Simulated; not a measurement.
Input (r2SCAN0/def2-TZVPD):

Input:
```yaml
crystal:
  periodic: [false, false, false]
  atoms:
    - {symbol: Tc, position_ang: [0.00000000, 0.00000000, 0.00000000]}
basis:
  gaussian:
    orbitals: def2-TZVPD
hamiltonian:
  xc: {name: r2SCAN0}
magnetization: {spin_polarized: true, initial_magnetization: 5}
scf: {lower_state_search: full}
```

Output:

```
Functional definition: r2SCAN0
integrals: 0.01 GiB planned
380 factors; their error is unknown
mean field: 0.14 GiB planned
mean field evaluation 1: about -2194.4030 eV, gradient 2.0e1 eV
mean field evaluation 2: about -2194.4211 eV, gradient 2.0e1 eV
mean field evaluation 4: about -2195.9356 eV, gradient 2.3e-1 eV
mean field evaluation 8: about -2195.9388 eV, gradient 1.8e-1 eV
mean field evaluation 16: about -2196.2314 eV, gradient 1.3e-1 eV
mean field evaluation 32: about -2196.2331 eV, gradient 3.1e-3 eV
mean field evaluation 64: about -2195.9282 eV, gradient 6.9e0 eV
mean field evaluation 96: about -2196.2219 eV, gradient 3.7e-1 eV
mean field evaluation 128: about -2195.9409 eV, gradient 3.6e-1 eV
mean field evaluation 160: about -2196.2283 eV, gradient 1.5e-1 eV
mean field -2196.23308115 eV, -80.7100770720 hartree, gradient 1.0e-6 eV, S^2 8.788224; 11 other end points of the search recorded, 0 dependent functions left out
reference -2196.23309720 eV, -80.7100776617 hartree; 10, 5 occupied and 30, 35 virtual orbitals, 380 factors
Total energy: -2196.23309720 eV, -80.7100776617 hartree
```
